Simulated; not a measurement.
Values are calculated unless marked as measured or tabulated.
Species: Ru2+. Configuration: [Kr] 4d6 (the NIST ground configuration). Code: a radial shooting solver on a logarithmic mesh with Libxc functionals. Model: scalar-relativistic Kohn-Sham, AM05, spin-polarised, spherical densities, finite nucleus; open shells are filled with parallel spins first (spin-orbit coupling, left out, can overturn this in heavy ions); Fermi nuclear charge, rms radius 4.4809 fm.

Normalised radial functions P(r) = r R(r), r in bohr:

| r | 4s down | 4d up |
|---|---|---|
| 0.00548 | 0.1595 | 0.0001 |
| 0.008373 | 0.2060 | 0.0004 |
| 0.0129 | 0.2433 | 0.0013 |
| 0.01971 | 0.2402 | 0.0040 |
| 0.03036 | 0.1506 | 0.0125 |
| 0.04639 | -0.0544 | 0.0354 |
| 0.07088 | -0.3161 | 0.0902 |
| 0.1092 | -0.3976 | 0.2000 |
| 0.1668 | -0.0245 | 0.3471 |
| 0.257 | 0.5599 | 0.4198 |
| 0.3927 | 0.4284 | 0.2200 |
| 0.6049 | -0.5957 | -0.2944 |
| 0.9243 | -1.1581 | -0.7718 |
| 1.412 | -0.6886 | -0.8289 |
| 2.176 | -0.1528 | -0.5123 |
| 3.324 | -0.0110 | -0.1769 |
| 5.121 | -0.0001 | -0.0258 |
| 7.825 | 0.0000 | -0.0011 |

4s down: eigenvalue -94.739 eV, 3 radial nodes at r = 0.0423, 0.170, 0.481 bohr, <r> = 1.01 bohr, 90 % of the charge inside 1.47 bohr. 4d up: eigenvalue -25.235 eV, 1 radial node at r = 0.483 bohr, <r> = 1.51 bohr, 90 % of the charge inside 2.37 bohr.

Run time: the run behind this took 0.21 s of wall time on one thread (processor not recorded).
